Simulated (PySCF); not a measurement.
Steps of a relaxation of [Nd(CO)]3+

[Nd(CO)]3+ (singlet in the valence; each metal's 4f electrons, 3 of them, lie in its core potential, out of spins and levels). PySCF 2.14.0, RKS PBE0, Nd lcecp-1-SVP with ECP49, C def2-SVP, O def2-SVP; non-relativistic Hamiltonian with scalar-relativistic core potentials where named; density fitting; no spin-orbit coupling. Origin of the start: template. Columns: position (Å) and force (eV/Å). Energies are counted from the last step; some of the 7 steps are shown. Forces carry noise of the integration grid, about 0.01 to 0.03 eV/Å.

Run from Python with OMP_NUM_THREADS=2. Where DIIS fails, smearing, a level shift and second-order steps follow.
It took 7.7 s on 2 threads of Arm Neoverse V1 (shared host), from the converged density of the start.

```xyz
3
step 0  E = 0.269 eV
Nd    0.0000    0.0000   -0.5088     0.00    0.00   -1.79
C     0.0000    0.0000    1.9223     0.00    0.00    6.65
O     0.0000    0.0000    3.0723     0.00    0.00   -4.86
```

```xyz
3
step 2  E = 0.035 eV
Nd    0.0000    0.0000   -0.5714     0.00    0.00   -0.71
C     0.0000    0.0000    1.9717     0.00    0.00    1.03
O     0.0000    0.0000    3.0854     0.00    0.00   -0.32
```

```xyz
3
step 4  E = 0.000 eV
Nd    0.0000    0.0000   -0.6331     0.00    0.00   -0.06
C     0.0000    0.0000    2.0037     0.00    0.00    0.05
O     0.0000    0.0000    3.1150     0.00    0.00    0.01
```

Question: Where does the relaxation end?

Answer: It converges at step 6 in C∞v:
```xyz
3
step 6  E = 0
Nd    0.0000    0.0000   -0.6402
C     0.0000    0.0000    2.0072
O     0.0000    0.0000    3.1186
```

Question: How did the contacts change?

Answer: 
```
    contact  start (Å)  end (Å)
Nd1–C2 (CO)      2.431    2.647
```


An lcecp potential fixes the number of 4f electrons, so in runs with it no electron can move into or out of that shell.
